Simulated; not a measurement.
Isolated molecules relaxed with PBE0-D4/def2-TZVP; ΔE leaves out vibrations. CCSD(T)/CBS is the MP2 limit (def2-TZVPP, def2-QZVPP) plus CCSD(T) − MP2 in def2-TZVPP, frozen cores. This one scheme is used for every species. Functionals use def2-TZVPP. B3LYP here is the variant with VWN-RPA as its local correlation; programs differ in this. For Se outer-core shells are correlated without core-valence functions, which leaves a few kJ/mol of doubt a bond. Scalar relativity is left out up to krypton. Each species was taken in one conformer, which may not be the lowest.

Consider the cleavage of the B–Al bond: `C=N[BH][AlH][NH2]` + H₂Se → `C=NB[SeH]` + `[NH2][AlH2]`.

```
        level  ΔE (kcal/mol)  difference from CCSD(T)/CBS
     B3LYP-D4          -15.9                          1.1
 CAM-B3LYP-D4          -16.8                          0.2
      ωB97X-V          -17.2                         -0.2
       B2PLYP          -17.2                         -0.2
     PBE-QIDH          -17.9                         -0.9
         BLYP          -14.4                          2.6
        BHLYP          -18.1                         -1.1
    CAM-B3LYP          -16.9                          0.1
  HF/def2-SVP          -21.2                         -4.2
MP2/CBS(def2)          -19.6                         -2.6
  CCSD(T)/CBS          -17.0                            0
```

Largest T1 diagnostic among the species: 0.017.

From r2SCAN to r2SCAN0 (25 % exact exchange), in def2-TZVPP and without D4, ΔE moves by −1.5 kcal/mol. Leaving LDA and LC-ωPBE aside and taking each functional with its dispersion term where it has one, the values, not all of them listed here, spread over 4.5 kcal/mol, from BHLYP-D4 to PBE-D4.

CCSD(T)/CBS has its own doubt, a few kJ/mol and more with outer-core shells, so smaller differences from it don't rank the levels.

Wall times of runs on species here (3 to 11 atoms): PBE0-D4/def2-TZVPP single point (4 runs), 0.56 to 5.5 s each; CCSD(T)/def2-SVP single point (4 runs), 0.51 to 7 s each; MP2/def2-QZVPP single point (2 runs), 17 to 35 s each; PBE0-D4/def2-TZVP vibrational analysis (4 runs), 4.5 s to 2.5 min each. They ran on 2 to 4 threads of AMD EPYC 7R13 or Arm Neoverse V1 (where recorded). Some hosts were shared with other jobs. The program was a development build.
